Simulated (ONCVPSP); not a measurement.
## Pseudopotential generation for Ac: ONCV, Wu-Cohen, scalar-relativistic.

- Element: Ac
- Generator: ONCVPSP 4.0.1
- Type: optimised norm-conserving Vanderbilt (ONCV)
- Functional: Wu-Cohen
- Relativity: scalar-relativistic
- Frozen core: [Xe] 4f14 5d10
- Valence charge: 11
- Reference configuration: 6s2 6p6 6d1 7s2
- Partial waves: 6s+7s: rc 2.55 bohr, ncon 3, nbas 6, qcut 3.7 1/bohr, 2 projectors; 6p: rc 1.90 bohr, ncon 5, nbas 9, qcut 4.5 1/bohr, 3 projectors, debl 1.5 Ha; 6d: rc 3.10 bohr, ncon 4, nbas 8, qcut 2.6 1/bohr, 3 projectors, debl 0.9 Ha; f scattering state at 0.27 Ha: rc 3.35 bohr, ncon 4, nbas 8, qcut 3.4 1/bohr, 2 projectors, debl 1.2 Ha
- Local potential: polynomial inside 1.50 bohr (lpopt 5, dvloc0 2 Ha)
- Core correction: Teter function, fcfact 5, rcfact 1.05

In the f channel the program set the typed energies aside and used 0.001, 1.201 Ha.

* Cutoffs needed: 12 Ha and 47 Ha (the cutoffs (Ha) at which the residual kinetic energy of the hardest occupied pseudo-wave falls to 1 and 0.1 mHa per electron) The cutoffs count occupied waves only; projector 2 of the p channel, the hardest unoccupied one, needs 44 Ha at the loose tolerance.
* Ghost test: ghosts flagged at negative energy: s at -9.8 eV, p at -140.5 eV; GHOST(+) flagged for d at 136.3 eV, p at 358.1 eV; a true bound ghost makes a file unfit for plane-wave use
* Configuration tests: 1 of 4 tests not solved or not reliable
* rms error of d²Exc/dni dnj: 5.17 mHa without and 1.57 mHa with the model core

Time and hardware: the ONCVPSP run behind this needed 9.7 s of wall time on one thread (processor not recorded).
